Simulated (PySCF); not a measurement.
The PySCF input:
```python
from pyscf import gto, scf, mp

mol = gto.Mole()
mol.atom = '''
    S     0.105582   -0.001908    0.046136
    H    -0.318222    0.997054   -0.765660
    H    -0.350826   -0.980451   -0.772822
    H    -1.020267    0.013923    0.800299
'''
mol.basis = 'cc-pvtz'
mol.charge = 1
mol.spin = 0
mol.verbose = 4
mol.build()

mf = scf.RHF(mol)
mf.kernel()

pt = mp.MP2(mf, frozen=5)
pt.kernel()
print('E(MP2) = %.10f' % pt.e_tot)
mf.analyze()
```

Q: What does this run give for the SCF-reference HOMO-LUMO gap, number of basis functions, SCF-reference HOMO energy, nuclear repulsion energy?

A: 
- SCF-reference HOMO-LUMO gap: 18.38 eV
- number of basis functions: 76
- SCF-reference HOMO energy: -21.48 eV
- nuclear repulsion energy: 19.5458 Eh
